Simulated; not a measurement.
Species: C3H2O (charge 0, singlet). 
Structure (B3LYP-D3(BJ)/def2-TZVP minimum search):
SMILES: C=C=C=O
```xyz
6

C     -1.8242    -0.0073    -0.0665
C     -0.5456     0.3188    -0.0300
C      0.6946    -0.0373     0.0266
O      1.8528    -0.1694     0.0731
H     -2.6022     0.7497    -0.1187
H     -2.1688    -1.0398    -0.0467
```
Charge 0, spin multiplicity 1.

Basis-set convergence of Hartree-Fock and CCSD correlation energies (hartree) with the program. Correlated levels leave the core frozen unless marked. Spin-orbit coupling is left out. No relativistic terms.

The Hartree-Fock reference is unstable (checked in the largest basis), which strains HF and MP2. 

| basis | functions | E(HF) | E(corr, CCSD) |
|---|---|---|---|
| cc-pVDZ | - | -189.55335 | -0.57801 |
| cc-pVTZ | 148 | ? | ? |

### Question
What belongs in the gaps?

### Answer

- cc-pVTZ, E(HF): -189.60595
- cc-pVTZ, E(corr, CCSD): -0.69538
